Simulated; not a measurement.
The numbers below are computed, except where a source is named.
Orbital eigenvalues (eV) of the protactinium ion Pa55+, [Kr], of relativity; Dirac values are averaged over j with weights 2j + 1. Spin-unpolarised spherical Kohn-Sham, PBE, point nucleus unless stated (finite: rms radius 5.6995 fm), a radial shooting solver on a logarithmic mesh with Libxc functionals. A level marked "c x" has the speed of light scaled by that factor and shares open shells by 2j + 1; other Dirac levels either fill j = l - 1/2 first or share by 2j + 1.

| shell | non-rel. |
|---|---|
| 1s | -101210 |
| 2s | -19987 |
| 2p | -19436 |
| 3s | -7113.2 |
| 3p | -6855.4 |
| 3d | -6384.9 |
| 4s | -3506.3 |
| 4p | -3388.7 |
| 4d (empty) | -3182.1 |
| 5s (empty) | -2085.9 |

Give the values at the level "Dirac, low j first".

Answer. 
shell       Dirac, low j first  change of magnitude (%)
1s                     -115850                   +14.46
2s                      -24024                   +20.20
2p                      -20846                    +7.25
3s                     -8196.2                   +15.22
3p                     -7288.8                    +6.32
3d                     -6386.4                    +0.02
4s                     -3893.8                   +11.05
4p                     -3553.7                    +4.87
4d (empty)             -3200.4                    +0.57
5s (empty)             -2265.8                    +8.62

Run times: of two timed runs behind this, the shorter took 0.1 s of wall time and the longer 0.14 s, on one thread (processor not recorded).
